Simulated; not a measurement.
Spin states of GeI2, started from a rough parent molecule geometry. Each multiplicity (1, 3) was relaxed separately from this start (or a copy with other small noise):

```xyz
3

Ge    -0.0194     0.0261     1.0653
I      1.0332    -1.7508    -0.5306
I     -1.0138     1.7247    -0.5347
```

Charge 0. Energies are electronic, without zero-point terms. Runs at multiplicity 5 are not shown (unconverged, doubtful or too high), so this orders the listed states alone. The multiplicity alone is fixed; the spatial state is the one that the search reached.

What spin state does PBE0/def2-TZVP with def2 ECPs (unrestricted) prefer here?

Singlet < triplet. The singlet lies lowest; the triplet follows 43.8 kcal/mol above it.

```json
[
 {"state": "singlet", "ΔE (kcal/mol)": "0.0", "<S²>": "0.00", "point group": "C2v", "bonding": "same bonds, bent, 102°", "Hessian": "minimum"},
 {"state": "triplet", "ΔE (kcal/mol)": "43.8", "<S²>": "2.01", "point group": "C2v", "bonding": "same bonds, bent, 122°", "Hessian": "minimum"}
]
```

- singlet: distances Ge1–I2 2.554 Å, Ge1–I3 2.554 Å; angles at Ge1 102°.
- triplet: distances Ge1–I2 2.522 Å, Ge1–I3 2.522 Å; angles at Ge1 122°.

Spin–orbit coupling is left out, which matters for heavy atoms.
